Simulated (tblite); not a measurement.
Start geometry of `C#C[P@H](=O)c1ccccc1` from a force field or distance geometry (Å):
```
atom  x, y, z in Å
C1     3.5907    0.3849    1.1155
C2     2.8013   -0.0330    0.2863
P3     1.6624   -0.6684   -0.8796
O4     1.9058    0.0561   -2.1977
C5    -0.0013   -0.2513   -0.3684
C6    -0.8775   -1.2545   -0.0134
C7    -2.1545   -0.8929    0.3761
C8    -2.5203    0.4319    0.4001
C9    -1.6239    1.4024    0.0257
C10   -0.3510    1.0845   -0.3645
H11    4.2600    0.7668    1.8605
H12    1.7907   -2.0660   -0.9860
H13   -0.5763   -2.3111   -0.0148
H14   -2.8525   -1.6909    0.6697
H15   -3.5290    0.7355    0.7005
H16   -1.8986    2.4706    0.0393
H17    0.3670    1.8475   -0.6590
```

Task: What comes out of this run: tblite 0.8.0, GFN2-xTB geometry optimisation, gas phase?

Result: 
```
atom  x, y, z in Å
C1     3.3876   -0.5395    1.3887
C2     2.7088   -0.4551    0.4013
P3     1.7417   -0.2348   -1.0677
O4     2.2355    0.7909   -1.9838
C5     0.0550   -0.0013   -0.4649
C6    -0.5277   -0.9196    0.3982
C7    -1.8185   -0.7083    0.8443
C8    -2.5215    0.4128    0.4274
C9    -1.9379    1.3264   -0.4351
C10   -0.6443    1.1208   -0.8821
H11    3.9797   -0.6327    2.2530
H12    1.7606   -1.5299   -1.5869
H13    0.0366   -1.7859    0.7142
H14   -2.2810   -1.4162    1.5165
H15   -3.5302    0.5734    0.7782
H16   -2.4913    2.1960   -0.7570
H17   -0.1602    1.8151   -1.5542
```

The energy falls by 40.1 kJ/mol over 129 L-BFGS steps, the largest force on an atom goes from 4.34 to 0.006 eV/Å, and the atoms move by 0.801 Å rms after alignment. The bond that changes most is P3=O4 (phosphoryl phosphorus to phosphoryl oxygen), which shortens by 0.062 Å. Bonds longer at the end by more than 0.005 Å: 7 of 17; shorter: 9. Among the angles that change most is C2–P3–H12, from 110.6° to 100.7°. Among the dihedrals that turn most is C2–P3–C5–C6, from -115° to -53°. Rotational constants go from 2325, 734.9, 708.5 to 2229, 802.6, 647.8 MHz. The orientation of the end geometry is arbitrary; only internal coordinates are fixed.

Its GFN2-xTB frequencies are all real (lowest 36 cm⁻¹). One conformer, not necessarily the lowest.

All values are computed, not measured.

Wall times with 17 atoms in the input: GFN2-xTB harmonic vibrations run, 0.85 s; GFN2-xTB geometry optimisation, 1.5 s. They ran on one thread of Intel Xeon Platinum 8375C. Each time covers all that its run computed. The hosts were shared with other jobs, which can slow a run.
